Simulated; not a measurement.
Consider the ligand exchange at the In–C bond: `[SiH3]O[CH](S)[InH2]` + ethanol → `CC[O][InH2]` + `[SiH3]OCS`.

Calculated with an electronic-structure code (gas phase, PBE0-D4/def2-TZVP geometries, no zero-point term in ΔE). CCSD(T)/CBS is the MP2 limit (def2-TZVPP, def2-QZVPP) plus CCSD(T) − MP2 in def2-TZVPP, frozen cores. DFT in def2-TZVPP. Elements past krypton have def2 core potentials. For In outer-core shells are correlated without core-valence functions, which leaves a few kJ/mol of doubt a bond. One conformer a species, not always the lowest.

```csv
level,ΔE (kJ/mol),difference from CCSD(T)/CBS
PBE-D4,-42.3,7.3
ωB97X-V,-53.7,-4.1
B2PLYP,-55.8,-6.2
PBE0,-45.7,3.9
HF/def2-TZVPP,-69.7,-20.1
MP2/def2-TZVPP,-45.8,3.8
HF/def2-QZVPP,-71.9,-22.3
SCS-MP2/def2-QZVPP,-53.8,-4.2
MP2/CBS(def2),-46.8,2.8
CCSD/CBS(def2),-52.6,-3.0
CCSD(T)/CBS,-49.6,0
```

Largest T1 diagnostic among the species: 0.016.

In def2-TZVPP, CCSD(T) changes the Hartree–Fock value by +21.1 kJ/mol (the triples alone add +3.0 kJ/mol) and MP2 changes it by +23.9 kJ/mol. The D4 term adds +5.9 kJ/mol with B3LYP and +3.1 kJ/mol with PBE0; it sums over pairs of atoms, weighted by their polarisabilities, and B3LYP, whose exchange is more repulsive, gets the larger term.

B3LYP here is the variant with VWN-RPA as its local correlation; programs differ in this.

CCSD(T)/CBS has its own doubt, a few kJ/mol and more with outer-core shells, so smaller differences from it don't rank the levels.

Wall-clock times of runs on species here (9 to 12 atoms): PBE-D4/def2-TZVPP single point (4 runs), 2 to 37 s each on 2 threads, plus one NVIDIA H100 GPU for one of the runs; PBE0-D4/def2-TZVP vibrational analysis (3 runs), 63 s to 5.3 min each on 2 threads. They ran on AMD EPYC 7R13 or Intel Xeon Platinum 8581C (where recorded). Some hosts and some GPUs were shared, so the times are rough. The program was a development build.
